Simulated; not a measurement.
[Ag(CN)4]3- (AgC₄N₄³⁻). The state is a singlet with charge -3. Geometry r2SCAN-D4/def2-SVPD, basis def2-TZVPD.

```
atom   x (Å)   y (Å)   z (Å)
 Ag1   0.001   0.000   0.001
  C2  -0.283   1.965   1.212
  N3  -0.421   2.954   1.843
  C4  -2.005  -0.555  -1.059
  N5  -3.024  -0.836  -1.585
  C6   0.622  -1.719   1.436
  N7   0.944  -2.580   2.178
  C8   1.658   0.308  -1.610
  N9   2.508   0.463  -2.415
```

```
run  HOMO (eV)  LUMO (eV)
  A       1.97      10.43
  B       4.24      10.24
  C       4.42       9.89
  D       5.77       9.41
  E       0.75      11.18
  F       5.59       9.98
```

In the def2 sets Ag takes a core potential; there is no spin–orbit coupling. A multiply charged anion in the gas phase is held together partly by the finite basis.

Problem. The runs used HF, PBE, PBE0, r2SCAN, r2SCAN0, ωB97M-V. Estimate which is which.

Solution. A ωB97M-V (range-separated); B r2SCAN0 (25 % exact exchange); C PBE0 (25 % exact exchange); D PBE (0 % exact exchange); E HF (100 % exact exchange); F r2SCAN (0 % exact exchange). Exact exchange lowers occupied and raises empty levels; among semilocal functionals meta-GGAs tend to open the gap a little, and such runs are hard to tell apart. The gap grows from 3.64 eV (PBE) to 10.43 eV (HF). At ωB97M-V/def2-TZVPD, r2SCAN0-D4/def2-TZVPD, PBE0-D4/def2-TZVPD, PBE-D4/def2-TZVPD and others the highest occupied level of the charge -3 singlet lies above zero (up to 5.77 eV). The electron is either unbound and held by the finite basis, or the level is raised by self-interaction error.

Cost: 6 timed runs behind this (inputs of 9 atoms) took 6 to 37 s of wall time each (median 12 s), on 4 threads of Intel Xeon at 2.5 GHz. Among them: PBE-D4/def2-TZVPD single point, 6 s; PBE0-D4/def2-TZVPD single point, 12 s; r2SCAN-D4/def2-TZVPD single point, 12 s; r2SCAN0-D4/def2-TZVPD single point, 15 s; wB97M-V/def2-TZVPD single point, 37 s. The times give a sense of scale, and aren't a controlled comparison. The hosts were shared, so the times are rough. The program was a development build.
